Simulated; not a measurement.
Species: LaF₂, charge 1, singlet. LaF2+ (SMILES [F][La+][F]).
B3LYP-D3(BJ)/def2-TZVP minimum from the program:
```xyz
3

La     0.2344     0.1578     0.0463
F     -1.2490     0.5991    -1.3268
F     -0.2354    -1.5984     1.0339
```
Charge +1, spin multiplicity 1.

Total energies in def2-TZVPP, 16 correlated electrons, 6 frozen orbitals. Radicals and triplets start from unrestricted determinants; spin-orbit coupling is neglected. Correlated methods leave the cores frozen (noble-gas shells, and filled d and f shells in the p block). Past Kr the def2 sets carry scalar-relativistic core potentials. The spin of F2La+ ([F][La+][F], singlet) was assumed, and the state is the lowest solution found for it.

```tsv
method	program	energy (Eh)	minus CCSDT(Q) (mEh)
HF	unnamed code	-230.06779	572.92
MP2	unnamed code	-230.63304	7.68
CCSD	unnamed code	-230.62213	18.58
CCSD(T)	unnamed code	-230.63999	0.72
CCSDT(Q)	unnamed code	-230.64071	0.00
```

Rough core times of the program's runs on a shared machine: CCSD(T) under 20 s, CCSDT(Q) 20 min.
